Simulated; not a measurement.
Reactions of ClGaH₂O, SMILES `[OH][GaH][Cl]`.

Program: an electronic-structure code. Geometries: PBE0-D4/def2-TZVP. ΔE: electronic, gas phase. CCSD(T)/CBS adds triple-zeta CCSD(T) − MP2 to the extrapolated MP2 energy (def2 sets, frozen cores). This one scheme is used for every species, atoms too. DFT in def2-TZVPP. B3LYP here is the variant with VWN-RPA as its local correlation; programs differ in this. No spin–orbit coupling; open shells (•) take unrestricted orbitals. Spin–orbit coupling would lower the free atoms: a little for Cl, F, O; clearly for Ga. Bonds to Ga are less sure, by a few kJ/mol each and by 10 to 20 or more in all where they break to atoms, as the def2 sets lack core-valence functions. Scalar relativity is left out up to krypton. Each species was taken in one conformer, which may not be the lowest.

```tsv
reaction	CCSD(T)/CBS(def2) (eV)
`[OH][GaH][Cl]` + CH₃SH → `C[S][GaH][Cl]` + H₂O	-0.34
`[OH][GaH][Cl]` + `CCNC` → `CC[N](C)[GaH][Cl]` + H₂O	?
`[OH][GaH][Cl]` + `BBCC` → `C[CH2][GaH][Cl]` + `BBO`	-0.51
`[OH][GaH][Cl]` + `[OH]`• → `[OH][Ga][Cl]`• + H₂O	-1.69
`[OH][GaH][Cl]` + F• → `[O][GaH][Cl]`• + H–F	-0.65
`[OH][GaH][Cl]` → Cl• + Ga• + 2 H• + O•	?
`[OH][GaH][Cl]` + H₂ → `[OH][GaH2]` + HCl	1.14
`[OH][GaH][Cl]` + H₂S → `[SH][GaH][Cl]` + H₂O	-0.32
`[OH][GaH][Cl]` + `[OH]`• → `[O][GaH][Cl]`• + H₂O	0.04
`[OH][GaH][Cl]` + `[SiH3]`• → `[O][GaH][Cl]`• + SiH₄	?
```

Fill in the missing values. (Best estimate.)

Computed: `[OH][GaH][Cl]` + `CCNC` → `CC[N](C)[GaH][Cl]` + H₂O: +0.09 eV; `[OH][GaH][Cl]` → Cl• + Ga• + 2 H• + O•: +15.63 eV; `[OH][GaH][Cl]` + `[SiH3]`• → `[O][GaH][Cl]`• + SiH₄: +1.31 eV.

Largest T1 diagnostic: 0.015, for `[OH][Ga][Cl]`•.

Wall times of runs on species here (2 to 15 atoms): PBE0-D4/def2-TZVPP single point (20 runs), 0.05 to 11 s each on 2 to 4 threads, plus one NVIDIA H100 GPU for one of the runs; PBE0-D4/def2-TZVP vibrational analysis (19 runs), 0.15 s to 2.3 min each on 2 to 4 threads. They ran on various AMD EPYC, Arm Neoverse and Intel Xeon processors (where recorded). Some hosts and some GPUs were shared, and the program was a development build.
